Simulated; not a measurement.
A nudged elastic band was laid between two geometries of CH₇NOSi₂ (12 atoms, charge 0, multiplicity 1).

Method: RKS PBE0-D4/def2-SVP.

* movable images: 7
* climbing image: yes
* spring: 5.0 eV/Å²
* optimiser: quadratic models (default)
* start path: IDPP
* force threshold: 0.03 eV/Å
* iteration limit: 60
* end points: relaxed

First end point:

```xyz
12
Properties=species:S:1:pos:R:3
N -0.547 -0.659 2.404
C 0.095 -0.615 1.158
O -0.466 -1.401 0.052
Si -0.541 0.254 -0.334
Si 0.836 0.963 -2.077
H -0.454 -1.576 2.842
H -1.536 -0.431 2.352
H 1.177 -0.795 1.249
H -1.905 0.860 -0.267
H 0.887 2.458 -2.110
H 2.208 0.420 -1.844
H 0.324 0.467 -3.391
```

Last end point:

```xyz
12
Properties=species:S:1:pos:R:3
N -0.721 -1.191 2.231
C 0.025 -0.855 1.085
O -0.502 -1.353 -0.120
Si -0.463 0.368 -0.263
Si 0.890 1.083 -2.022
H -0.316 -0.812 3.082
H -1.698 -0.918 2.166
H 1.098 -1.062 1.233
H -1.828 0.971 -0.168
H 0.989 2.576 -2.017
H 2.253 0.500 -1.830
H 0.351 0.638 -3.344
```

Task: Which bonds break or form, and what moves?

Result: No bond is made or broken. The height of N1 over the plane of its neighbours goes from -0.34 to 0.33 Å.

Task: What energy profile does the band end with?

Result: The run converged. The highest image is number 4 of 0 to 8, 3.5 kcal/mol above the first end and 1.0 kcal/mol above the last; the last end lies 2.5 kcal/mol above the first. A vibrational analysis at the climbing image gives one clearly imaginary mode, 375i cm⁻¹: a first-order saddle point.

| image | path coordinate (Å) | energy (kcal/mol) | height of N1 over the plane of its neighbours (Å) |
| --- | --- | --- | --- |
| 0 | 0.00 | 0.0 | -0.34 |
| 1 | 0.20 | 0.1 | -0.33 |
| 2 | 0.40 | 0.8 | -0.25 |
| 3 | 0.60 | 2.6 | -0.08 |
| 4 | 0.80 | 3.5 | 0.13 |
| 5 | 1.12 | 3.3 | 0.27 |
| 6 | 1.44 | 3.0 | 0.30 |
| 7 | 1.76 | 2.6 | 0.32 |
| 8 | 2.08 | 2.5 | 0.33 |

Task: What is the geometry of the highest image?

Result: 
```xyz
12
Properties=species:S:1:pos:R:3
N -0.727 -0.919 2.242
C -0.002 -0.764 1.069
O -0.494 -1.478 -0.126
Si -0.571 0.189 -0.404
Si 0.884 1.057 -2.009
H -0.343 -1.477 2.989
H -1.430 -0.248 2.509
H 1.075 -0.955 1.187
H -1.935 0.797 -0.367
H 0.923 2.549 -1.907
H 2.251 0.509 -1.761
H 0.446 0.683 -3.388
```

Task: What are the harmonic wavenumbers there?

Result: 375i, 79, 98, 126, 169, 306, 426, 466, 527, 539, 556, 682, 716, 791, 868, 927, 930, 983, 997, 1190, 1276, 1397, 1613, 2213, 2224, 2230, 2241, 3107, 3651, 3770 cm⁻¹.

The run took 3.9 min on 2 threads of Intel(R) Xeon(R) Platinum 8488C (Sapphire Rapids), with other jobs on the host, peak memory 0.28 GiB.
